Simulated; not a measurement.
The numbers below are computed, except where a source is named.
Species: the calcium ion Ca4+. Configuration: [Ne] 3s1 3p4 3d1 (not the ground configuration).

Level of theory: scalar-relativistic Kohn-Sham, LDA (Slater exchange, Perdew-Wang correlation), spin-unpolarised, spherical densities, finite nucleus; Fermi nuclear charge, rms radius 3.4776 fm (a radial shooting solver on a logarithmic mesh with Libxc functionals).

Energy parts (hartree):
part                       energy
total                  -671.79024
kinetic                 676.04514
electron-nucleus      -1564.54420
Hartree                 249.23741
exchange-correlation    -32.52859

Orbitals (lengths in bohr, moments of r in powers of bohr; r(90%) holds 90 % of the orbital's charge):
| orbital | occ. | eigenvalue (hartree) | <r> | r(90%) |
|---|---|---|---|---|
| 1s | 2 | -147.0912 | 0.07700 | 0.137 |
| 2s | 2 | -17.39024 | 0.3645 | 0.568 |
| 2p | 6 | -14.52215 | 0.3270 | 0.540 |
| 3s | 1 | -3.62181 | 1.094 | 1.62 |
| 3p | 4 | -2.88950 | 1.154 | 1.75 |
| 3d | 1 | -1.79706 | 1.279 | 2.04 |

The highest occupied level is 3d at -48.901 eV. The electron density at the nucleus is 6123 e/bohr^3 (large components only). Summed over all electrons, <r^2> = 10.64 bohr^2, which gives a Langevin (diamagnetic) susceptibility term of -8.43 x 10^-6 cm^3/mol.

The run behind this needed 0.08 s of wall time on one thread (processor not recorded).
